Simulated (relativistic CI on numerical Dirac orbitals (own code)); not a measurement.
Radial parameters of Og61+

These numbers are calculated, not measured: Dirac-Coulomb-Breit CI, separate exchange-only KLI orbitals for each configuration, QED by a radiative potential, unscaled Slater integrals (own radial code, finite nucleus).

Slater integrals F^k, G^k are unscaled and averaged over j, outside the closed core [Ar] 3d10; ζ comes from projecting the Hamiltonian with its Breit term on Σ l·s of the shell.

- 4s2.4p6.4d10.4f11: F^2(4f,4f) = 487640, F^4(4f,4f) = 319840, F^6(4f,4f) = 234560, ζ(4f) = 121170 cm⁻¹; <r>(4f) = 0.2182, <r^2>(4f) = 0.05405 (bohr units).
- 4s2.4p6.4d9.4f12: ζ(4d) = 558190, F^2(4f,4f) = 487090, F^4(4f,4f) = 319450, F^6(4f,4f) = 234270, F^2(4d,4f) = 426070, F^4(4d,4f) = 276000, G^1(4d,4f) = 424420, G^3(4d,4f) = 295590, G^5(4d,4f) = 218040, ζ(4f) = 120590 cm⁻¹; <r>(4d) = 0.2353, <r^2>(4d) = 0.06354, <r>(4f) = 0.2184, <r^2>(4f) = 0.05416 (bohr units).
- 4s2.4p6.4d8.4f13: F^2(4d,4d) = 421630, F^4(4d,4d) = 286190, ζ(4d) = 557890, F^2(4d,4f) = 425870, F^4(4d,4f) = 275890, G^1(4d,4f) = 424590, G^3(4d,4f) = 295610, G^5(4d,4f) = 218020, ζ(4f) = 120010 cm⁻¹; <r>(4d) = 0.2354, <r^2>(4d) = 0.0636, <r>(4f) = 0.2186, <r^2>(4f) = 0.05426 (bohr units).

Question: Give the Racah parameters of the d shell in 4s2.4p6.4d8.4f13.

Answer: B = F²/49 − 5F⁴/441 = 5360 cm⁻¹ and C = 35F⁴/441 = 22714 cm⁻¹.

Averages of the first 10 configurations, taken without configuration mixing, which lowers the lowest level and can move excited configurations by several eV; other configurations of the list can lie among them:

| Configuration | Parity | States | Average energy above the lowest level (eV) |
| --- | --- | --- | --- |
| 4s2.4p6.4d10.4f11 | odd | 364 | 80.8 |
| 4s2.4p6.4d9.4f12 | even | 910 | 697.5 |
| 4s2.4p6.4d8.4f13 | odd | 630 | 1318.9 |
| 4s2.4p6.4d10.4f10.5s | even | 2002 | 640.2 |
| 4s2.4p6.4d10.4f9.5s2 | odd | 2002 | 1218.3 |
| 4s2.4p5.4d10.4f12 | odd | 546 | 1583.3 |
| 4s2.4p6.4d10.4f10.5p | odd | 6006 | 1054.4 |
| 4s2.4p6.4d9.4f10.5s2 | even | 10010 | 1824.9 |
| 4s2.4p4.4d10.4f13 | odd | 210 | 3087.4 |
| 4s.4p6.4d10.4f12 | even | 182 | 2587.8 |

The run behind this took 2 s of wall time on one thread (processor not recorded).
